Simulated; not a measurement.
Program: an electronic-structure code. Geometries: PBE0-D4/def2-TZVP. ΔE: electronic, gas phase. CCSD(T)/CBS is the MP2 limit (def2-TZVPP, def2-QZVPP) plus CCSD(T) − MP2 in def2-TZVPP, frozen cores. This one scheme is used for every species. Elements past krypton have def2 core potentials. For I outer-core shells are correlated without core-valence functions, which leaves a few kJ/mol of doubt a bond. Each species was taken in one conformer, which may not be the lowest.

`C[SiH](F)I` + `CC` → `CC[SiH](C)F` + HI  (formal exchange of groups at the Si–I bond)

| species | CCSD(T)/CBS(def2) energy (Eh) |
| --- | --- |
| `C[SiH](F)I` | -726.89319 |
| `CC` | -79.71954 |
| `CC[SiH](C)F` | -508.54021 |
| HI | -298.03592 |

**Question.** Work out ΔE.

**Answer.** ΔE = (-508.54021) + (-298.03592) − (-726.89319) − (-79.71954) = 0.03660 Eh = +96.1 kJ/mol.

Largest T1 diagnostic among the species: 0.010.

At CCSD(T), def2-SVP lies −13.2 kJ/mol from the extrapolated value and def2-TZVPP −7.9 kJ/mol. In def2-TZVPP, CCSD(T) changes the Hartree–Fock value by −12.7 kJ/mol (the triples alone add −0.1 kJ/mol) and MP2 changes it by −3.4 kJ/mol. Leaving LDA and LC-ωPBE aside and taking each functional with its dispersion term where it has one, the values, not all of them listed here, spread over 9.2 kJ/mol, from CAM-B3LYP-D4 to PBE-QIDH. LDA lies −8.7 kJ/mol from PBE without D4.

Wall-clock times of runs on species here (2 to 14 atoms): PBE0-D4/def2-TZVPP single point (4 runs), 0.35 to 2.4 s each on 2 to 4 threads; CCSD(T)/def2-QZVPP single point (2 runs), 2.6 s to 4.8 min each on 2 threads. They ran on AMD EPYC 9R45 or Arm Neoverse V1 (where recorded). Some hosts were shared, and the program was a development build.
